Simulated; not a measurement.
Geometry optimisation, RKS B3LYP/def2-SVP.

The input (input.yaml):

```yaml
crystal:
  periodic: [false, false, false]
  atoms:
    - { symbol: Sn, position_ang: [-1.215868, 0.148701, 0.783491] }
    - { symbol: H, position_ang: [1.517212, -0.645508, 1.558681] }
    - { symbol: O, position_ang: [1.914963, -0.116024, 0.829903] }
    - { symbol: H, position_ang: [1.482865, -0.536942, 0.058543] }
    - { symbol: C, position_ang: [-1.09199, 1.751655, -0.726617] }
    - { symbol: H, position_ang: [-2.108612, 2.06838, -1.016673] }
    - { symbol: H, position_ang: [-0.561319, 2.633127, -0.329578] }
    - { symbol: H, position_ang: [-0.564163, 1.364494, -1.611131] }
    - { symbol: O, position_ang: [-0.335999, -1.230238, -0.463618] }
    - { symbol: H, position_ang: [-0.372588, -2.128844, -0.105001] }
basis:
  gaussian: { orbitals: def2-SVP }
hamiltonian:
  xc: b3lyp
relax:
  f_tol: 0.03
  max_steps: 50
```

Launched with:

```bash
$ dft run input.yaml --threads 2 --pin off --max-ram 3072MiB --backend cpu --events-out ev --progress --plain --runs-dir out
```

Problem. Where does it end, and by what steps?

Solution. It converged. After 9 steps the energy has fallen by 0.330 eV; O3 moved furthest, 0.56 Å. Joined: Sn1–O3 (3.14 → 2.45 Å).

```tsv
step	energy less start (eV)	largest force component (eV/Å)	accepted
0	0.0000	0.811	yes
1	-0.0322	2.362	yes
2	-0.1020	2.035	yes
3	-0.2278	1.550	yes
4	-0.2876	0.641	yes
5	-0.3094	0.617	yes
6	-0.3273	0.196	yes
7	-0.3300	0.038	yes
8	-0.3300	0.046	no
9	-0.3304	0.010	yes
```

```xyz
10
Properties=species:S:1:pos:R:3
Sn -1.049 0.106 0.852
H 1.833 -0.373 1.491
O 1.399 0.093 0.761
H 1.155 -0.615 0.096
C -0.970 1.709 -0.670
H -1.990 1.972 -0.998
H -0.492 2.616 -0.265
H -0.397 1.347 -1.538
O -0.323 -1.318 -0.515
H -0.500 -2.228 -0.236
```

Whether the end is a true minimum wasn't checked by a vibrational analysis.

Time of the run: 31 s on 2 threads of Arm Neoverse V1, on a shared host, peak memory 0.21 GiB.
